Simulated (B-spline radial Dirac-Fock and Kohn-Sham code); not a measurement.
How the binding energies of Hs⁹⁺ add up

System: hassium as Hs⁹⁺, 1s2 2s2 2p6 3s2 3p6 3d10 4s2 4p6 4d10 4f14 5s2 5p6 5d10 5f13 6s2 6p6 (tabulated as the ground configuration, which this calculation does not bear out); nuclear rms radius 5.9666 fm (A = 269).

The run's input, task.json:

```json
{"items": [{
  "Z": 108,
  "q": 9,
  "cfg": [[1, 0, 2], [2, 0, 2], [2, 1, 6], [3, 0, 2], [3, 1, 6], [3, 2, 10], [4, 0, 2], [4, 1, 6], [4, 2, 10], [4, 3, 14], [5, 0, 2], [5, 1, 6], [5, 2, 10], [5, 3, 13], [6, 0, 2], [6, 1, 6]],
  "A": 269,
  "rrms": 5.9666,
  "do": ["binding"]
}]}
```

Launch: `python xray_run.py task.json out`

Level of theory: Dirac-Fock (average of configuration) total-energy differences with a finite nucleus, the Breit interaction including its frequency dependence, and self-energy and vacuum-polarisation corrections; a radial atomic solver. The model has no electron correlation. Energies are counted from the vacuum level. Subshells whose hole state is unreliable or did not converge are left out.

All terms are in eV, carry their sign (relaxation lowers the binding energy) and add up to the binding energy; ⟨r⟩ is the mean radius of the orbital in the initial state.

```tsv
subshell	−ε (Koopmans)	relaxation	Breit	QED	binding energy	⟨r⟩ (bohr)
K	174616.0	-121.21	-857.92	-460.72	?	0.011
L1	35184.5	-70.79	-117.28	-85.51	34910.9	0.043
L2	34142.2	-78.34	-195.48	-15.21	33853.1	0.034
L3	25303.9	-67.64	-87.90	-12.62	25135.8	0.047
M1	9526.5	-40.09	-25.02	-19.57	9441.8	0.114
M2	9038.3	-42.28	-41.66	-4.03	8950.4	0.106
M3	6903.4	-36.45	-17.56	-3.69	6845.7	0.128
M4	6156.5	-40.89	-17.02	1.14	6099.7	0.110
M5	5777.3	-39.17	-11.36	0.29	5727.1	0.116
N1	2808.8	-19.02	-6.40	-5.49	2777.9	0.245
N2	2574.6	-19.45	-10.73	-1.00	2543.5	0.241
N3	1969.5	-16.39	-3.82	-0.96	1948.4	0.281
N4	1606.2	-17.06	-3.29	0.35	1586.2	0.273
N5	1504.2	-16.25	-1.83	0.13	1486.3	0.285
O1	816.2	-7.25	-1.66	-1.54	805.7	0.491
O2	712.4	-7.03	-2.73	-0.24	702.5	0.502
O3	546.0	-5.32	-0.80	-0.23	539.6	0.582
O4	392.6	-4.75	-0.56	0.11	387.4	0.622
O5	367.8	-4.33	-0.21	0.06	363.3	0.647
O6,7	184.8	-3.05	0.16	0.08	182.0	0.780
P1	246.3	-1.17	-0.39	-0.38	244.4	1.008
P2	206.6	-1.08	-0.60	-0.05	204.9	1.067
P3	168.5	-0.62	-0.15	-0.04	167.7	1.249
```

Problem. Which binding energy belongs in the row of K?

Solution. 173176.2 eV, the sum of the terms in that row (to rounding).

For the deepest level, K (1s), the Breit terms make up -0.495 % of the binding energy, QED -0.266 % and orbital relaxation -0.070 %.

Spin-orbit splittings: 2p 8717.4 eV, 3p 2104.6 eV, 3d 372.6 eV, 4p 595.1 eV, 4d 99.94 eV, 5p 162.8 eV, 5d 24.07 eV.

Going to the tabulated ground configuration of the next ion removes an electron from O6,7 (5f), computed at 182.0 eV. NIST lists 173.9 ± 2.2 eV as the ionisation energy of this species (theoretical), -8.13 eV from the computed value. Where a p, d or f shell is open in either ion the computed value averages over both j values and all terms, while the table refers to the lowest levels; that difference holds spin-orbit splitting (largest in heavy or highly charged ions), term energies where several electrons share open shells, and correlation, and it can reach 10 % or more.
